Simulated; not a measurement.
All-electron atom: Si VIII in [He] 2s2 2p3.

Method: non-relativistic Kohn-Sham, exchange-only LDA, spin-polarised, spherical densities, point nucleus; open shells are filled with parallel spins first; computed with a radial shooting solver on a logarithmic mesh with Libxc functionals.

Energy parts (eV):
part                  energy
total              -7104.500
kinetic             7104.500
electron-nucleus  -15625.377
Hartree             1798.777
exchange            -382.401

Orbitals (lengths in bohr, moments of r in powers of bohr; r(90%) holds 90 % of the orbital's charge):
orbital  occ.  eigenvalue (eV)  r(90%)    <r^2>  <1/r>      <r^4>
1s up       1        -1993.726   0.200  0.01683  13.53  0.0007288
1s down     1        -1985.844   0.199  0.01670  13.57  0.0007171
2s up       1        -315.1968   0.802   0.3165  2.836     0.1728
2s down     1        -300.7199   0.818   0.3279  2.777     0.1869
2p up       3        -279.2349   0.757   0.2626  2.767     0.1378
2p down     0        -262.7314   0.779   0.2768  2.715     0.1549

The highest occupied level is 2p up at -279.23 eV. Spin moment in Bohr magnetons: 3. The spin density at the nucleus is -1.014 e/bohr^3 (1s -4.328, 2s 3.315), a Fermi contact field of -53.2 T.

Timing: the run behind this needed 0.07 s on one thread of Arm Neoverse V2. The host was shared, so the time is rough.
